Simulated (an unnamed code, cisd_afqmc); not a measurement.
System: Br2, charge 0, singlet. Br2 (SMILES BrBr).
B3LYP-D3(BJ)/def2-TZVP minimum from the unnamed code:
```
Br
Br 1 2.3157
```

Atomisation energy term by term, kcal/mol (programs: unnamed code, cisd_afqmc). Open shells are spin-unrestricted; no spin-orbit coupling. Cores are frozen in correlated methods (noble-gas shells, and filled d and f shells in the p block). No relativity. AFQMC is phaseless with a CISD trial state; ± is one standard error, without the phaseless bias. Outlying blocks are dropped, and bars are widened where a walk drifts. Over all cases where full CI ran beside it in this data, AFQMC minus full CI had a median of +0.1 mEh and passed +0.4 mEh in a tenth of the cases. CBS(X,Y): correlation extrapolated as X^-3, Hartree-Fock from the larger set (Q,5: extrapolated as (X+1)exp(-9√X)). A bracket is a step between two methods taken in the basis named. Spin-orbit terms, left out, reach several kcal/mol for Br and I, and more for heavier atoms.

```json
[
 {"term": "Hartree-Fock", "basis": "CBS(cc-pVQZ,cc-pV5Z)", "kcal/mol": "15.71"},
 {"term": "CCSD correlation", "basis": "CBS(cc-pVQZ,cc-pV5Z)", "kcal/mol": "32.20"},
 {"term": "(T)", "basis": "CBS(cc-pVQZ,cc-pV5Z)", "kcal/mol": "4.33"},
 {"term": "CCSDT(Q) - CCSD(T)", "basis": "cc-pVQZ", "kcal/mol": "0.17"},
 {"term": "CCSDTQ - CCSDT(Q)", "basis": "cc-pVDZ", "kcal/mol": "-0.02"},
 {"term": "minus zero-point energy", "basis": "B3LYP-D3(BJ)/def2-TZVP, harmonic", "kcal/mol": "-0.45"},
 {"term": "sum: D0", "basis": "", "kcal/mol": "51.9"}
]
```

The step beyond CCSD(T) by other levels: CCSDTQ in cc-pVDZ 0.29; AFQMC/CISD in cc-pVDZ 0.32 ± 0.11; CCSDT(Q) in cc-pVDZ 0.31; AFQMC/CISD in cc-pVTZ 0.35 ± 0.15; CCSDT(Q) in cc-pVTZ 0.19; AFQMC/CISD in cc-pVQZ 0.49 ± 0.15 kcal/mol.
